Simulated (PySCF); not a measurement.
Species: Zr(C5H4SH)Cl3, C₅H₅Cl₃SZr (singlet state).
Bonds: Zr1–C2, Zr1–C4, Zr1–C5, Zr1–C6, Zr1–C7, Zr1–Cl13, Zr1–Cl14, Zr1–Cl15, C2–S3, C2–C4, C2–C7, C4–C5, C5–C6, C6–C7. Hydrogens: H8 on S3; H9 on C4; H10 on C5; H11 on C6; H12 on C7.

Level of theory: TDDFT B3LYP/def2-SVPD, vertical, gas phase, core orbitals frozen in the response, def2 core potentials past Kr (PySCF 2.14.0, density-fitted response routines). Isolated species at its PBE0-D3(BJ)/def2-SVP geometry, gas phase. Spin–orbit coupling is left out.

Computed states:

```
state  E (eV)       f
   S1    3.67  0.0021
   S2    3.84   0.042
   S3    4.02   0.051
   S4    4.51   0.014
   S5    4.54  0.0099
   S6    4.81   0.014
   S7    5.21  0.0026
   S8    5.24  0.0034
   S9    5.29   0.010
  S10    5.38  0.0034
```

Each state is given a Gaussian of 0.25 eV full width at half maximum, with ε(max) = 2.175×10⁸ f / Δν̃ (Δν̃ the width in cm⁻¹). The width is an assumption, not a result. The curve ends short of the highest state used, and states not computed would add to its high-energy end.

(1) Give the broadened spectrum and its maxima.

(2) Coming from long wavelengths, where does ε first pass 100 L mol⁻¹ cm⁻¹?

(3) On this curve, what absorbance would a 10⁻³ mol/L sample give at 355 nm over a 1 cm path?

Results:

(1) 
```tsv
E (eV)	ε (L mol⁻¹ cm⁻¹)
3.29	0
3.36	3
3.42	16
3.49	73
3.55	222
3.62	707
3.68	1646
3.75	3443
3.81	5116
3.87	6329
3.94	6994
4.00	6834
4.07	5384
4.13	3378
4.20	1390
4.26	586
4.33	628
4.39	1261
4.46	2208
4.52	2588
4.59	2217
4.65	1680
4.71	1465
4.78	1539
```

Maxima: 313 nm (3.96 eV), ε about 7000, made up of S2 (35%) and S3 (65%); 274 nm (4.52 eV), ε about 2600, made up of S4 (58%) and S5 (41%) (ε in L mol⁻¹ cm⁻¹; maxima over ε = 5, shares over 10%). At its high-energy end, 4.78 eV, the curve is still rising (ε about 1500, from S6).

(2) At about 354 nm (3.51 eV), 0.16 eV below S1.

(3) 355 nm is 3.493 eV, where ε is about 77 L mol⁻¹ cm⁻¹, so A = ε c l ≈ 0.077 (Beer–Lambert, with the gas-phase spectrum and the assumed width).

The vertical ionisation energy (ΔSCF) is 8.76 eV, 3.38 eV above S10.

The TDDFT B3LYP/def2-SVPD run behind this (15 atoms in its input) took 6.4 min of wall time on one thread of Arm Neoverse V1, with a peak memory of 1.5 GiB. The host was shared with other jobs, which can slow a run.
